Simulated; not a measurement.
Og, configuration [Rn] 5f14 6d10 7s2 7p6 (a chosen configuration; the ground configuration is not known).

Calculated with a radial shooting solver on a logarithmic mesh with Libxc functionals: Dirac Kohn-Sham, LDA (Slater exchange, VWN5 correlation), spin-unpolarised, spherical densities, finite nucleus; Fermi nuclear charge, rms radius 6.14 fm (estimated from 0.836 A^(1/3) + 0.57 fm).

Energy parts (eV):
part                       energy
total                 -1491602.15
kinetic                2278218.50
electron-nucleus      -4268770.22
Hartree                 519584.09
exchange-correlation    -20634.52

Orbitals (lengths in bohr, moments of r in powers of bohr; r(90%) holds 90 % of the orbital's charge):
orbital  occ.  eigenvalue (eV)  r(90%)
1s1/2       2        -221393.5  0.0171
2s1/2       2        -46239.36  0.0590
2p1/2       2        -45368.71  0.0489
2p3/2       4        -30611.48  0.0685
3s1/2       2        -12556.74   0.145
3p1/2       2        -12067.44   0.137
3p3/2       4        -8465.710   0.173
3d3/2       4        -7633.844   0.152
3d5/2       6        -7064.291   0.161
4s1/2       2        -3695.089   0.299
4p1/2       2        -3440.876   0.295
4p3/2       4        -2395.977   0.359
4d3/2       4        -1986.346   0.354
4d5/2       6        -1828.622   0.370
4f5/2       6        -1293.175   0.350
4f7/2       8        -1245.954   0.357
5s1/2       2        -1021.492   0.574
5p1/2       2        -902.1284   0.583
5p3/2       4        -589.7603   0.707
5d3/2       4        -412.4066   0.750
5d5/2       6        -370.1741   0.785
5f5/2       6        -157.1896   0.902
5f7/2       8        -147.3777   0.923
6s1/2       2        -218.5943    1.13
6p1/2       2        -171.5274    1.19
6p3/2       4         -96.8027    1.49
6d3/2       4         -39.4024    1.83
6d5/2       6         -32.3982    1.96
7s1/2       2         -27.2050    2.58
7p1/2       2         -14.8691    3.04
7p3/2       4          -5.7027    4.43

The highest occupied level is 7p3/2 at -5.703 eV. The electron density at the nucleus is 6.072e+07 e/bohr^3.

The calculation behind this needed 0.19 s on one thread (processor not recorded).
